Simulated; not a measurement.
Mean bond length (Å) of eight compounds of closed-shell metals: PBE-D3(BJ) beside B3LYP-D3(BJ), computed with an electronic-structure code for isolated molecules in the bases named; differences from unrounded values. The eight are the first of their class met in an unordered collection, after screening for sound electronic states; none was chosen by its value. Each level has its own optimised geometry.

```
molecule                                                                                                                                       basis  B3LYP-D3(BJ)  PBE-D3(BJ)  difference
------------------------------------------------------------------------------------------------------------------------------------------  --------  ------------  ----------  ----------
Ga(F)(Br)(NH2) (BrFGaH₂N), SMILES [Ga]([NH2])([Br])[F]                                                                                      def2-SVP         1.571       1.578       0.006
Mg(Me)(SMe) (C2H6MgS), SMILES [CH3][Mg][S]C                                                                                                 def2-SVP         1.430       1.437       0.007
Al(OH)(PH2)2 (AlH5OP2), SMILES [OH][Al]([PH2])[PH2]                                                                                         def2-SVP         1.634  (withheld)  (withheld)
AlF₂H₃OSi, SMILES [F][Al]([F])[O][SiH3]                                                                                                     def2-SVP         1.586       1.598       0.012
Be(SeH)(GeH3) (BeGeH₄Se), SMILES [Be]([GeH3])[SeH]                                                                                          def2-SVP         1.727  (withheld)  (withheld)
Al(Cl)(OH)(SMe) (CH4AlClOS), SMILES [S](C)[Al]([Cl])[OH]                                                                                    def2-SVP         1.509       1.517       0.008
Ga(F)(OH)2(SH2) (FGaH₄O₂S), SMILES S.[OH][Ga]([OH])[F] (of its parts, which are bonded in the computed structure), neutral, multiplicity 1  def2-SVP         1.579  (withheld)  (withheld)
Al(F)(vinyl)2 (C4H6AlF), SMILES C=[CH][Al]([CH]=C)[F]                                                                                       def2-SVP         1.348       1.357       0.009
```

Q: Some entries are withheld; supply them. (Estimate from the structure and the level; the computed values follow.)

A: 
- Ga(F)(OH)2(SH2) (FGaH₄O₂S), SMILES S.[OH][Ga]([OH])[F] (of its parts, which are bonded in the computed structure), neutral, multiplicity 1, PBE-D3(BJ): 1.590
- Ga(F)(OH)2(SH2) (FGaH₄O₂S), SMILES S.[OH][Ga]([OH])[F] (of its parts, which are bonded in the computed structure), neutral, multiplicity 1, difference: 0.010
- Al(OH)(PH2)2 (AlH5OP2), SMILES [OH][Al]([PH2])[PH2], PBE-D3(BJ): 1.645
- Al(OH)(PH2)2 (AlH5OP2), SMILES [OH][Al]([PH2])[PH2], difference: 0.011
- Be(SeH)(GeH3) (BeGeH₄Se), SMILES [Be]([GeH3])[SeH], PBE-D3(BJ): 1.733
- Be(SeH)(GeH3) (BeGeH₄Se), SMILES [Be]([GeH3])[SeH], difference: 0.007

PBE-D3(BJ) lies below B3LYP-D3(BJ) in 0 and above it in 8 of the eight; the mean signed difference is 0.009 and the largest 0.012 Å.
